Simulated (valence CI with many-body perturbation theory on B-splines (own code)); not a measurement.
**Energy levels of Bk⁹²⁺**

Computed by relativistic CI+MBPT: three valence electrons over a frozen Dirac-Fock core [He], a basis of 11 s, 11 p, 10 d, 8 f, 5 g, 2 h functions for each j, with the one-electron correlation potential Σ1 (screened to all orders), the two-electron term Σ2, the three-electron term Σ3, Breit, model QED; selected single and double excitations, second order for the rest, scaled by the run's own slope (own B-spline code, finite nucleus).

The last digits are not significant, and no measured levels were compared; by estimate large intervals hold to a few tenths of a per cent, small ones and those within an open d or f shell to about a per cent.

Levels 181 to 201 of 201, with energies above the lowest level, (2s^2 2p1/2) J=1/2. "Leading %" is the weight of the configuration and term that name the level; weights of strongly mixed levels are sums over their largest components and can fall short. In the jj column 3d3/2^4 stands for four electrons in 3d with j = 3/2.

```tsv
No.	Configuration	Term	J	E (× 10³ cm⁻¹)	Leading %	Second component	Leading jj	g
181	2s2p5f	²F	7/2	255820	31	30 % 2s2p5f ⁴D	2s 2p1/2 5f7/2 (100 %)	1.135
182	2s2p5g	²H°	9/2	255820	42	30 % 2s2p5g ⁴H°	2s 2p1/2 5g7/2 (100 %)	0.960
183	2s2p5g	⁴H°	7/2	255820	32	31 % 2s2p5g ²G°	2s 2p1/2 5g7/2 (100 %)	0.902
184	2s2p5g	²F°	5/2	255820	43	43 % 2s2p5g ⁴G°	2s 2p1/2 5g7/2 (100 %)	0.775
185	2s2p5f	²D	5/2	255820	41	27 % 2s2p5f ²F	2s 2p1/2 5f7/2 (100 %)	1.101
186	2s2p5g	²H°	11/2	256000	43	30 % 2s2p5g ⁴H°	2s 2p1/2 5g9/2 (100 %)	1.128
187	2s2p5g	⁴F°	9/2	256000	32	31 % 2s2p5g ²G°	2s 2p1/2 5g9/2 (100 %)	1.108
188	2s2p5g	²F°	7/2	256000	42	26 % 2s2p5g ²G°	2s 2p1/2 5g9/2 (100 %)	1.070
189	2p²5p	²P°	3/2	258360	37	18 % 2p²5p ⁴D°	2p1/2^2 5p3/2 (99 %)	1.324
190	2p²5d	²D	3/2	258440	44	31 % 2p²5d ⁴F	2p1/2^2 5d3/2 (99 %)	0.789
191	2p²5d	²D	5/2	259120	38	17 % 2p²5d ⁴D	2p1/2^2 5d5/2 (99 %)	1.191
192	2p²5f	²F°	5/2	259160	43	28 % 2p²5f ⁴G°	2p1/2^2 5f5/2 (99 %)	0.847
193	2p²5f	²F°	7/2	259460	39	17 % 2p²5f ²G°	2p1/2^2 5f7/2 (99 %)	1.134
194	2p²5g	²G	7/2	259470	42	27 % 2p²5g ⁴H	2p1/2^2 5g7/2 (99 %)	0.879
195	2p²3s	⁴P	5/2	259490	66	34 % 2p²3s ²D	2p3/2^2 3s (100 %)	1.405
196	2p²3s	²P	3/2	259620	55	34 % 2p²3s ²D	2p3/2^2 3s (100 %)	1.127
197	2p²5g	²G	9/2	259650	39	17 % 2p²5g ⁴F	2p1/2^2 5g9/2 (99 %)	1.102
198	2p²3s	²S	1/2	260340	67	22 % 2p²3s ⁴P	2p3/2^2 3s (100 %)	1.961
199	2p²3p	²D°	5/2	260550	38	26 % 2p²3p ²F°	2p3/2^2 3p1/2 (100 %)	1.139
200	2p²3p	⁴P°	3/2	260550	29	19 % 2p²3p ⁴S°	2p3/2^2 3p1/2 (100 %)	1.396
201	2p²3p	²P°	1/2	261340	75	18 % 2p²3p ⁴D°	2p3/2^2 3p1/2 (100 %)	0.625
```

Run time: the calculation behind this took 1.8 min of wall time on one thread of Intel Xeon Platinum 8259CL (Skylake/Cascade Lake). The host was shared, so the time is rough.
